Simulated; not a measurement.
Reactions of `CC#[C][GeH3]`.

Calculated with an electronic-structure code (gas phase, PBE0-D4/def2-TZVP geometries, no zero-point term in ΔE). CBS: MP2 limit from def2 TZ/QZ plus the TZ coupled-cluster correction, frozen cores. This one scheme is used for every species, atoms too. DFT in def2-TZVPP. B3LYP here is the variant with VWN-RPA as its local correlation; programs differ in this. Open shells (•) are unrestricted, without spin–orbit coupling. Spin–orbit coupling would lower the free atoms: a little for C; clearly for Ge. For Ge outer-core shells are correlated without core-valence functions, so the limit isn't a true one: a few kJ/mol of doubt a bond, and 10 to 20 or more in all where bonds break to atoms. Scalar relativity is left out up to krypton. Each species was taken in one conformer, which may not be the lowest.

| reaction | CCSD(T)/CBS(def2) (kJ/mol) |
| --- | --- |
| `CC#[C][GeH3]` → `C#CC` + `[GeH2]` | 189 |
| `CC#[C][GeH3]` + `F[SiH2]Cl` → `F[SiH](Cl)C#[C][GeH3]` + CH₄ | -67 |
| `CC#[C][GeH3]` + `[OH][Al]([OH])[F]` → `C[O][Al]([OH])[F]` + `C#[C][GeH3]` | 86 |
| `CC#[C][GeH3]` → 3 C• + Ge• + 6 H• | 3732 |
| `CC#[C][GeH3]` → `C=C=[CH][GeH3]` | ? |
| `CC#[C][GeH3]` → `C#[C][GeH3]` + `[CH2]` (triplet) | 459 |
| `CC#[C][GeH3]` + CH₃OH → `C[O][GeH3]` + `C#CC` | -1 |
| `CC#[C][GeH3]` + CH₃NH₂ → `CC#CNC` + GeH₄ | ? |
| `CC#[C][GeH3]` + `BC(=C)O` → `BC(=C)[O][GeH3]` + `C#CC` | ? |
| `CC#[C][GeH3]` → `[GeH3][C]1=CC1` | 107 |

(1) Fill in the missing values. (An estimate is asked.)

Largest T1 diagnostic: 0.013, for `BC(=C)[O][GeH3]`.

Answers

(1) The calculation gave: `CC#[C][GeH3]` → `C=C=[CH][GeH3]`: +25.6 kJ/mol; `CC#[C][GeH3]` + CH₃NH₂ → `CC#CNC` + GeH₄: +75.2 kJ/mol; `CC#[C][GeH3]` + `BC(=C)O` → `BC(=C)[O][GeH3]` + `C#CC`: +1.3 kJ/mol.

Wall times of runs on species here (3 to 12 atoms): PBE0-D4/def2-TZVPP single point (19 runs), 0.25 to 15 s each on 2 to 4 threads; PBE0-D4/def2-TZVP vibrational analysis (14 runs), 1.7 s to 6.5 min each on 2 to 4 threads, plus one NVIDIA H100 GPU for one of the runs. They ran on various AMD EPYC, Arm Neoverse and Intel Xeon processors (where recorded). Some hosts and some GPUs were shared, and the program was a development build.
